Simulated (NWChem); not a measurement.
```tsv
	SMILES	formula	geometry optimised at
A	C=C=C(F)Br	C3H2BrF	PBE0/def2-SVP
B	F/C=C\C#C	C4H3F	PBE0/def2-SVP
C	C(F)(F)(C(F)(C(F)(F)F)F)F	C3F8	PBE-D3(BJ)/def2-SVP
D	N[Si]OC	CH5NOSi, singlet	PBE0/def2-SVP
```

Problem. Rank by solvation free energy in water, lowest first, as NWChem gives it at PBE0/def2-SVP with SMD on gas-phase geometries. Flexible species stand in one conformer each, which need not be the lowest.

Solution. D (-3.9 kcal/mol), B (-0.6 kcal/mol), A (0.8 kcal/mol), C (5.2 kcal/mol)
